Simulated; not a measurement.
A set of 12 reactions (isomerisation), with CCSD(T)/CBS values in kJ/mol:

```
                                               reaction      ΔE
                          `CBC[SiH2]F` → `BC(F)C[SiH3]`   303.1
                                 `CCCC=O` → `CC1(C)CO1`    71.3
                         `CC1(Cl)CBO1` → `BC(C)(Cl)C=O`   143.0
     `[SiH3][GeH]([SiH3])[Cl]` → `[SiH3][GeH2][SiH2]Cl`   -22.4
              `[SiH3]OC1O[SiH2]1` → `C1O[SiH2]O[SiH2]1`  -319.3
                         `CC[SiH]F`• → `[CH2]C[SiH2]F`•    27.0
                  `CB(F)[CH2][AlH2]` → `FBC[CH2][AlH2]`   101.7
`FC1OC(F)(F)C(F)(F)C1(F)F` → `FC1C(F)(F)OC(F)(F)C1(F)F`   -25.7
                         `N[SiH]1BCC1` → `CN1BC1[SiH3]`    65.4
                        `CBC[SiH2]F` → `BC(C)(F)[SiH3]`   305.1
                     `C[Se][SiH2]N` → `NC([SiH3])[SeH]`   208.2
                         `CN1BC1[SiH3]` → `CN1B[SiH]1C`  -129.6
```

Isolated molecules relaxed with PBE0-D4/def2-TZVP; ΔE leaves out vibrations. CCSD(T)/CBS is the MP2 limit (def2-TZVPP, def2-QZVPP) plus CCSD(T) − MP2 in def2-TZVPP, frozen cores. DFT in def2-TZVPP. B3LYP here is the variant with VWN-RPA as its local correlation; programs differ in this. Open shells (•) are unrestricted, without spin–orbit coupling. For Ge, Se outer-core shells are correlated without core-valence functions, which leaves a few kJ/mol of doubt a bond. Scalar relativity is left out up to krypton. One conformer a species, not always the lowest. Close contacts that the SMILES don't draw, and that count in the energies: Cl···B 2.09 Å in `BC(C)(Cl)C=O`.

Problem. Give the mean, mean absolute and largest difference (level minus CCSD(T)/CBS, kJ/mol) for: PBE-D4, r2SCAN-D4, ωB97X-V, ωB97M-V, B2PLYP, PBE, r2SCAN, PBE0, B3LYP, SCS-MP2/def2-TZVPP, CCSD/def2-TZVPP, MP2/def2-QZVPP, SCS-MP2/def2-QZVPP, MP2/CBS(def2). (Estimate.)

Solution. The program gave:
```csv
level,mean,mean absolute,largest
PBE-D4,-2.9,12.1,34.9
r2SCAN-D4,-1.2,4.7,14.2
ωB97X-V,-1.4,5.4,-12.0
ωB97M-V,-1.0,3.3,-8.4
B2PLYP,0.1,4.2,-13.1
PBE,-2.3,11.7,37.1
r2SCAN,-1.1,4.7,14.5
PBE0,-0.8,5.5,15.0
B3LYP,-0.3,7.4,-19.0
SCS-MP2/def2-TZVPP,0.1,3.2,-10.3
CCSD/def2-TZVPP,-0.2,2.2,-3.6
MP2/def2-QZVPP,2.1,4.9,12.4
SCS-MP2/def2-QZVPP,1.0,3.5,8.1
MP2/CBS(def2),2.4,5.6,13.4
```

The largest T1 diagnostic in the set is 0.015, for `[SiH3]OC1O[SiH2]1` (customary mark 0.02).

CCSD(T)/CBS is a level of theory with its own doubt, and the functionals carry their triple-zeta basis error, so these figures describe this set and don't rank the functionals.

Wall times of runs on species here (10 to 13 atoms): PBE-D4/def2-TZVPP single point (22 runs), 1.1 to 4.8 s each on 4 threads, plus one NVIDIA H100 GPU for 2 of the runs; wB97X-V/def2-TZVPP single point (22 runs), 3 to 15 s each on 4 threads, plus one NVIDIA H100 GPU for 2 of the runs; MP2/def2-QZVPP single point (22 runs), 5.5 to 49 s each on 4 threads, plus one NVIDIA H100 GPU for 2 of the runs; CCSD(T)/def2-TZVPP single point (22 runs), 26 s to 7 min each on 4 threads, plus one NVIDIA H100 GPU for 2 of the runs. They ran on various AMD EPYC, Arm Neoverse and Intel Xeon processors (where recorded). Some hosts and some GPUs were shared, so the times are rough. The program was a development build.
